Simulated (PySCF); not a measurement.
Input for PySCF:
```python
from pyscf import gto, scf, dft, solvent

mol = gto.M(
    atom='''
Si   -1.209200    0.123700    0.017900
Ge    1.109300   -0.111600   -0.015500
H    -1.791100   -0.706700    1.072800
H    -1.579800    1.517800    0.265200
H    -1.781000   -0.289200   -1.264500
H     1.612900   -1.428100   -0.529700
H     1.848200    0.882800   -0.862400
H     1.790700    0.011300    1.316200
''',
    basis='6-31g',
    charge=0,
    spin=2,
    verbose=4,
)

mf = dft.UKS(mol)
mf.xc = 'm062x'
mf = mf.PCM()
mf.with_solvent.method = 'IEF-PCM'
mf.with_solvent.eps = 78.3553
mf.with_solvent.lebedev_order = 11
mf.kernel()
```

### Question
What does this run give for the number of basis functions, HOMO energy, nuclear repulsion energy, dipole moment, total energy?

### Answer

| Quantity | Result |
|---|---|
| number of basis functions | 52 |
| HOMO energy | -2.54 eV |
| nuclear repulsion energy | 176.2100 Eh |
| dipole moment | 1.36 D |
| total energy | -2369.3663 Eh |

These values belong to a triplet (`spin=2`) of germylsilane, H₃Si–GeH₃, which is an excited state: the ground state is a closed-shell singlet. The HOMO is the highest occupied spin-up orbital, which is singly occupied here, so it isn't the HOMO of the ground state.
